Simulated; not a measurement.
Problem. All-electron atom: Cf IV in [Rn] 5f9. Calculated with a radial shooting solver on a logarithmic mesh with Libxc functionals: Dirac Kohn-Sham, RPBE, spin-unpolarised, spherical densities, point nucleus; open shells fill j = l - 1/2 first. Some entries of the table are withheld. Estimate them.

orbital  occ.  eigenvalue (eV)  <r> (bohr)  <r^2> (bohr^2)
1s1/2       2        -135486.7     0.01237       0.0002170
2s1/2       2        -25951.26     0.05106        0.003165
2p1/2       2        -25059.03     0.04099        0.002151
2p3/2       4        -19786.03     0.05209        0.003310
3s1/2       2        -6701.196      0.1334             (1)
3p1/2       2        -6298.578      0.1249         0.01835
3p3/2       4        -5063.260      0.1448         0.02440
3d3/2       4        -4448.116      0.1244         0.01816
3d5/2       6        -4207.558      0.1301         0.01975
4s1/2       2        -1789.627      0.2883         0.09403
4p1/2       2        -1605.444      0.2858         0.09314
4p3/2       4        -1273.214      0.3239          0.1192
4d3/2       4        -987.1684      0.3182          0.1167
4d5/2       6        -927.6455      0.3293          0.1247
4f5/2       6        -550.8447         (2)          0.1142
4f7/2       8        -534.5324         (3)          0.1179
5s1/2       2        -429.6862      0.5895          0.3887
5p1/2       2        -355.0230      0.6089          0.4165
5p3/2       4        -270.6697      0.6893          0.5335
5d3/2       4        -162.5548      0.7572             (4)
5d5/2       6        -150.0131      0.7847             (5)
6s1/2       2         -84.0984       1.290           1.858
6p1/2       2         -61.7795       1.428           2.289
6p3/2       4         -47.9347       1.667           3.116
5f5/2       6         -33.2332       1.114           1.501
5f7/2       3         -31.5050       1.146           1.593
7s1/2       0         -23.9179       3.028           10.15
6d3/2       0         -23.8414       2.318           6.117
6d5/2       0         -22.7919       2.418           6.644

Solution. 
(1) 3s1/2 <r^2> (bohr^2): 0.02055
(2) 4f5/2 <r> (bohr): 0.3132
(3) 4f7/2 <r> (bohr): 0.3185
(4) 5d3/2 <r^2> (bohr^2): 0.6510
(5) 5d5/2 <r^2> (bohr^2): 0.6994

Timing: the calculation behind this took 0.26 s of wall time on one thread (processor not recorded).
